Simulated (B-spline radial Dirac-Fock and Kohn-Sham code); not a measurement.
# Ionisation of each subshell: Ac⁴⁶⁺

System: the Ac⁴⁶⁺ ion, [Kr] 4d7; nuclear rms radius 5.6697 fm (A = 227).

The run's input, task.json:

```json
{"items": [{
  "Z": 89,
  "q": 46,
  "cfg": [[1, 0, 2], [2, 0, 2], [2, 1, 6], [3, 0, 2], [3, 1, 6], [3, 2, 10], [4, 0, 2], [4, 1, 6], [4, 2, 7]],
  "A": 227,
  "rrms": 5.6697,
  "do": ["binding"]
}]}
```

Launch: `python xray_run.py task.json out`

Method: relaxed Dirac-Fock hole states (ΔSCF) with Breit and QED corrections and a finite nucleus. Computed with a radial finite-basis atomic code. Correlation energy is missing from these numbers. Energies are counted from the vacuum level. Subshells whose hole state is unreliable or did not converge are left out.

All terms are in eV, carry their sign (relaxation lowers the binding energy) and add up to the binding energy; ⟨r⟩ is the mean radius of the orbital in the initial state.

| subshell | −ε (Koopmans) | relaxation | Gaunt | retardation | self-energy | vacuum polarisation | binding energy | ⟨r⟩ (bohr) |
| --- | --- | --- | --- | --- | --- | --- | --- | --- |
| K (1s) | 109692.7 | -70.15 | -475.27 | 45.89 | -298.79 | 71.18 | 108965.5 | 0.014 |
| L1 (2s) | 22185.8 | -30.27 | -58.05 | 4.57 | -47.76 | 10.90 | 22065.2 | 0.059 |
| L2 (2p1/2) | 21421.1 | -35.64 | -97.04 | 9.60 | -3.43 | 1.11 | 21295.7 | 0.048 |
| L3 (2p3/2) | 18166.9 | -30.41 | -63.13 | 14.60 | -4.30 | -0.33 | 18083.3 | 0.058 |
| M1 (3s) | 7196.0 | -8.79 | -12.27 | 1.00 | -11.43 | 2.58 | 7167.1 | 0.153 |
| M2 (3p1/2) | 6854.9 | -9.86 | -20.09 | 1.70 | -1.11 | 0.29 | 6825.9 | 0.144 |
| M3 (3p3/2) | 6087.8 | -8.16 | -12.92 | 3.09 | -1.17 | -0.10 | 6068.5 | 0.161 |
| M5 (3d5/2) | 5394.9 | -9.96 | -6.58 | 0.93 | 0.33 | -0.11 | 5379.5 | 0.144 |
| N1 (4s) | 3189.1 | -1.48 | -3.84 | 0.38 | -3.56 | 0.81 | 3181.4 | 0.314 |
| N2 (4p1/2) | 3031.9 | -1.62 | -6.09 | 0.57 | -0.33 | 0.09 | 3024.5 | 0.311 |
| N3 (4p3/2) | 2792.2 | -1.31 | -3.90 | 1.02 | -0.37 | -0.03 | 2787.6 | 0.336 |
| N4,5 (4d) | 2524.5 | -1.43 | -2.16 | 0.36 | 0.14 | -0.03 | 2521.3 | 0.332 |

For the deepest level, K (1s), the Breit terms make up -0.394 % of the binding energy, QED -0.209 % and orbital relaxation -0.064 %.

Spin-orbit splittings: 2p 3212.4 eV, 3p 757.4 eV, 4p 237.0 eV.

Going to the tabulated ground configuration of the next ion removes an electron from N4,5 (4d), computed at 2521.3 eV. NIST lists 2503 ± 4 eV as the ionisation energy of this species (theoretical), -18.34 eV from the computed value. Where a p, d or f shell is open in either ion the computed value averages over both j values and all terms, while the table refers to the lowest levels; that difference holds spin-orbit splitting (largest in heavy or highly charged ions), term energies where several electrons share open shells, and correlation, and it can reach 10 % or more.
